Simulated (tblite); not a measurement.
Species: C₃H₉ClOSi₃.
InChI=1S/C3H9ClOSi3/c1-3-6-5-7-8(3,2)4/h1,6-7H2,2H3/t8-/m0/s1

Computed values, GFN2-xTB/tblite, gas phase, harmonic and unscaled. Against measured fundamentals such values can be off by several per cent, at times by over 20. Modes of hydrogen on silicon can be 10 to 20 % off.

Harmonic wavenumbers (cm⁻¹): 29.5, 87.0, 96.8, 110.1, 120.3, 138.0, 143.6, 252.1, 278.9, 312.2, 325.6, 376.0, 395.2, 500.4, 518.8, 528.4, 580.1, 600.8, 610.0, 644.4, 660.1, 722.9, 758.2, 770.9, 782.3, 794.3, 812.4, 817.6, 932.9, 968.4, 1103.6, 1363.4, 1428.3, 1475.6, 1479.0, 1649.7, 2220.0, 2246.7, 2272.0, 2290.1, 3032.5, 3039.6, 3044.8, 3052.9, 3063.4.

A = 1324, B = 837.5, C = 672.6 MHz; mass 179.965 u (most abundant isotopes); point group C1, symmetry number 1.

Question: Zero-point energy?

Answer: Half the sum of the wavenumbers: 23715 cm⁻¹ = 283.69 kJ/mol.

Question: Give the ideal-gas entropy at 298.15 K and 1 bar in the rigid-rotor, harmonic-oscillator model (classical rotation).

Answer: Translation 173.62, rotation 127.38, vibration 162.70: S = 463.7 J/(mol K).

Question: And Cp and H(298.15 K) − H(0)?

Answer: Cp = 193.65 J/(mol K), of which vibrations give 160.39 (their classical limit is 45 R = 374.2); H(298.15 K) − H(0) = 35.15 kJ/mol without the zero-point energy, 25.23 from vibrations.

Question: What must be added to the electronic energy to get the Gibbs energy at 298.15 K and 1 bar?

Answer: ZPE + [H(298.15 K) − H(0)] − T·S = 283.69 + 35.15 − 138.25 = 180.59 kJ/mol.

Question: Which modes carry the vibrational entropy at 298.15 K?

Answer: 29.5 cm⁻¹: 24.53; 87.0 cm⁻¹: 15.59; 96.8 cm⁻¹: 14.72; 110.1 cm⁻¹: 13.67; 120.3 cm⁻¹: 12.95; 138.0 cm⁻¹: 11.85 J/(mol K); the other 39 give 69.39 together.

Question: Blend soft modes into free rotors: weight 1/[1 + (100 cm⁻¹/ν̃)⁴] for the oscillator and the rest for a rotor with moment μB/(μ + B), μ = h/(8π²ν), B = 10⁻⁴⁴ kg m². What vibrational entropy results?

Answer: 150.10 J/(mol K) in place of 162.70, which changes −T·S at 298.15 K by +3.76 kJ/mol.

Question: How do the functions run with temperature in this model?

Answer: 
```tsv
T (K)	S (J/(mol K))	Cp (J/(mol K))	H − H(0) (kJ/mol)	G − H(0) (kJ/mol)	ln q(vib)
50	260.4	63.4	2.26	-10.76	0.82
100	314.2	93.7	6.23	-25.19	2.47
373.15	510.2	221.1	50.74	-139.65	11.91
500	580.1	255.9	81.12	-208.91	15.98
750	693.1	301.2	151.22	-368.63	23.22
1000	784.1	330.4	230.41	-553.65	29.55
```

q(vib) and H(0) count from the zero-point level.

Hindered rotation and anharmonicity are outside this model. The structure is chiral; the term R ln 2 for an equal mix with its mirror image is left out.

Time: 1.9 s wall. Hardware: one thread, Intel Xeon (x86_64), no GPU, shared host. This covers the Hessian and the dipole derivatives.
